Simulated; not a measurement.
Reaction (redistribution): `COB(F)[SiH2]F` + `C[Si]N` → `CB(F)[SiH2]F` + `CO[Si]N`

Computed with an electronic-structure code on PBE0-D4/def2-TZVP structures; ΔE is electronic, products minus reactants. CCSD(T)/CBS is the MP2 limit (def2-TZVPP, def2-QZVPP) plus CCSD(T) − MP2 in def2-TZVPP, frozen cores. Functionals use def2-TZVPP. B3LYP here is the variant with VWN-RPA as its local correlation; programs differ in this. Each species was taken in one conformer, which may not be the lowest.

`COB(F)[SiH2]F`:

```xyz
11

C    -0.621    0.793    1.511
O    -0.322    1.402    0.268
B     0.134    0.765   -0.815
F     0.348    1.528   -1.890
Si    0.563   -1.206   -1.111
F     0.319   -2.099    0.208
H    -0.415   -0.278    1.506
H    -0.021    1.275    2.283
H    -1.677    0.958    1.731
H     1.987   -1.372   -1.502
H    -0.294   -1.766   -2.189
```

`C[Si]N`:

```xyz
8

C     0.506    0.950    0.530
Si    0.978   -0.701   -0.293
N    -0.589   -1.238   -0.714
H    -0.484    1.333    0.264
H     1.252    1.720    0.310
H     0.532    0.804    1.618
H    -0.742   -2.127   -1.164
H    -1.453   -0.741   -0.552
```

`CB(F)[SiH2]F`:

Z-matrix (Å, degrees):
```
C
B 1 1.554
H 1 1.096 2 110.4
H 1 1.092 2 113.7 3 123.4
H 1 1.097 2 109.3 3 -114.7
F 2 1.332 1 119.7 3 -127.1
Si 2 2.042 1 124.5 3 53.3
F 7 1.610 2 109.4 1 -0.4
H 7 1.489 2 111.9 1 -119.4
H 7 1.489 2 112.0 1 118.7
```

`CO[Si]N`:

Z-matrix (Å, degrees):
```
C
O 1 1.408
H 1 1.093 2 109.6
H 1 1.097 2 112.1 3 -120.5
H 1 1.093 2 109.6 3 119.0
Si 2 1.660 1 122.8 3 120.5
N 6 1.705 2 97.4 1 180.0
H 7 1.007 6 122.1 2 180.0
H 7 1.010 6 124.6 2 0.0
```

**Question.** Is it downhill or uphill in electronic energy at CCSD(T)/CBS, and by how much? (An estimate is asked.)

**Answer.** Computed: Nearly level: ΔE = +1.1 kJ/mol.

**Question.** What do these levels give: r2SCAN-D4, PBE0-D4, ωB97M-V, PBE, PBE0, B3LYP, HF/def2-TZVPP, MP2/def2-TZVPP, MP2/def2-QZVPP, SCS-MP2/def2-QZVPP, HF/CBS(def2), CCSD/CBS(def2)? (Best estimate.)

**Answer.** The calculation gave: r2SCAN-D4 0.9, PBE0-D4 3.4, ωB97M-V 0.0, PBE 3.4, PBE0 2.3, B3LYP -0.9, HF/def2-TZVPP -4.7, MP2/def2-TZVPP 0.6, MP2/def2-QZVPP -1.0, SCS-MP2/def2-QZVPP -1.9, HF/CBS(def2) -5.9, CCSD/CBS(def2) -0.5 kJ/mol.

Largest T1 diagnostic among the species: 0.013.

In def2-TZVPP, CCSD(T) changes the Hartree–Fock value by +8.1 kJ/mol (the triples alone add +1.7 kJ/mol) and MP2 changes it by +5.3 kJ/mol.

Wall times of runs on species here (8 to 11 atoms): PBE0-D4/def2-TZVPP single point (4 runs), 1.2 to 4 s each; r2SCAN-D4/def2-TZVPP single point (4 runs), 2.2 to 6 s each; wB97M-V/def2-TZVPP single point (4 runs), 4.9 to 15 s each; MP2/def2-QZVPP single point (4 runs), 8 to 39 s each; CCSD(T)/def2-TZVPP single point (4 runs), 23 s to 5.4 min each; PBE0-D4/def2-TZVP vibrational analysis (2 runs), 50 to 64 s each. They ran on 2 to 4 threads of various Arm Neoverse and Intel Xeon processors (where recorded). Some hosts were shared, and the program was a development build.
